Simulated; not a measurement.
Hg II, 79 electrons, occupied as [Kr] 4d10 4f14 5s2 5p5 5d10 6s1 6p1 (not the ground configuration).

Method: Dirac Kohn-Sham, BP86, spin-unpolarised, spherical densities, finite nucleus; open shells fill j = l - 1/2 first; Fermi nuclear charge, rms radius 5.4648 fm; computed with a radial shooting solver on a logarithmic mesh with Libxc functionals.

Energy parts (hartree):
| part | energy |
|---|---|
| total | -19656.8448 |
| kinetic | 22661.0804 |
| electron-nucleus | -49530.4563 |
| Hartree | 7587.7792 |
| exchange-correlation | -375.2481 |

Orbitals (lengths in bohr, moments of r in powers of bohr; r(90%) holds 90 % of the orbital's charge):
| orbital | occ. | eigenvalue (hartree) | <r^2> | r(90%) | <r> | <r^4> |
|---|---|---|---|---|---|---|
| 1s1/2 | 2 | -3051.056 | 0.0003810 | 0.0304 | 0.01659 | 3.998e-07 |
| 2s1/2 | 2 | -540.8404 | 0.005740 | 0.109 | 0.06926 | 0.00005790 |
| 2p1/2 | 2 | -519.1297 | 0.004053 | 0.0950 | 0.05692 | 0.00003429 |
| 2p3/2 | 4 | -447.5300 | 0.005239 | 0.107 | 0.06559 | 0.00005384 |
| 3s1/2 | 2 | -128.8053 | 0.03725 | 0.265 | 0.1801 | 0.002100 |
| 3p1/2 | 2 | -118.9791 | 0.03391 | 0.257 | 0.1704 | 0.001826 |
| 3p3/2 | 4 | -103.1212 | 0.04030 | 0.279 | 0.1863 | 0.002546 |
| 3d3/2 | 4 | -86.77697 | 0.03086 | 0.252 | 0.1621 | 0.001682 |
| 3d5/2 | 6 | -83.37925 | 0.03259 | 0.258 | 0.1670 | 0.001859 |
| 4s1/2 | 2 | -28.79848 | 0.1800 | 0.573 | 0.3991 | 0.04681 |
| 4p1/2 | 2 | -24.57711 | 0.1832 | 0.583 | 0.4011 | 0.04975 |
| 4p3/2 | 4 | -20.74767 | 0.2154 | 0.631 | 0.4352 | 0.06859 |
| 4d3/2 | 4 | -13.83048 | 0.2263 | 0.660 | 0.4424 | 0.08106 |
| 4d5/2 | 6 | -13.11641 | 0.2376 | 0.676 | 0.4535 | 0.08929 |
| 4f5/2 | 6 | -4.21659 | 0.2761 | 0.765 | 0.4785 | 0.1531 |
| 4f7/2 | 8 | -4.06220 | 0.2838 | 0.776 | 0.4851 | 0.1621 |
| 5s1/2 | 2 | -4.91398 | 0.9052 | 1.28 | 0.8985 | 1.184 |
| 5p1/2 | 2 | -3.51101 | 1.052 | 1.39 | 0.9652 | 1.650 |
| 5p3/2 | 3 | -2.82587 | 1.266 | 1.53 | 1.059 | 2.409 |
| 5d3/2 | 4 | -0.91702 | 2.222 | 2.10 | 1.379 | 8.692 |
| 5d5/2 | 6 | -0.84163 | 2.397 | 2.19 | 1.431 | 10.21 |
| 6s1/2 | 1 | -0.63014 | 6.493 | 3.50 | 2.398 | 64.52 |
| 6p1/2 | 1 | -0.37099 | 9.990 | 4.40 | 2.961 | 159.4 |
| 6p3/2 | 0 | -0.31571 | 12.32 | 4.87 | 3.291 | 241.1 |

The highest occupied level is 6p1/2 at -10.095 eV. Summed over all electrons, <r^2> = 55.97 bohr^2, which gives a Langevin (diamagnetic) susceptibility term of -44.3 x 10^-6 cm^3/mol.

Time and hardware: the calculation behind this took 0.16 s on one thread (processor not recorded).
